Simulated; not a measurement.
`C=C[SiH2]B(O)Cl` + HI → `C=C[SiH2]I` + `OBCl`  (cleavage of the Si–B bond)

Isolated molecules relaxed with PBE0-D4/def2-TZVP; ΔE leaves out vibrations. CCSD(T)/CBS adds triple-zeta CCSD(T) − MP2 to the extrapolated MP2 energy (def2 sets, frozen cores). This one scheme is used for every species. Elements past krypton have def2 core potentials. For I outer-core shells are correlated without core-valence functions, which leaves a few kJ/mol of doubt a bond. One conformer a species, not always the lowest.

```tsv
species	CCSD(T)/CBS(def2) energy (Eh)
`C=C[SiH2]B(O)Cl`	-928.60840
HI	-298.03592
`C=C[SiH2]I`	-665.64962
`OBCl`	-561.03999
```

Question: Work out ΔE.

Answer: ΔE = (-665.64962) + (-561.03999) − (-928.60840) − (-298.03592) = -0.04529 Eh = -118.9 kJ/mol.

Largest T1 diagnostic among the species: 0.013.

In def2-TZVPP, CCSD(T) changes the Hartree–Fock value by +23.6 kJ/mol (the triples alone add +2.2 kJ/mol) and MP2 changes it by +9.2 kJ/mol. From PBE to PBE0 (25 % exact exchange), in def2-TZVPP and without D4, ΔE moves by −6.6 kJ/mol. The D4 term adds +4.1 kJ/mol with B3LYP and +2.7 kJ/mol with PBE0; it sums over pairs of atoms, weighted by their polarisabilities, and B3LYP, whose exchange is more repulsive, gets the larger term.

B3LYP here is the variant with VWN-RPA as its local correlation; programs differ in this.

Wall times of runs on species here (2 to 12 atoms): PBE0-D4/def2-TZVPP single point (4 runs), 0.35 to 4.8 s each; PBE0-D4/def2-TZVP relaxation (4 runs), 2 to 85 s each; PBE0-D4/def2-TZVP vibrational analysis (3 runs), 3.6 s to 1.8 min each; CCSD(T)/def2-TZVPP single point (4 runs), 0.8 s to 6.2 min each. They ran on 2 to 4 threads of Arm Neoverse V1 (where recorded). Some hosts were shared, and the program was a development build.
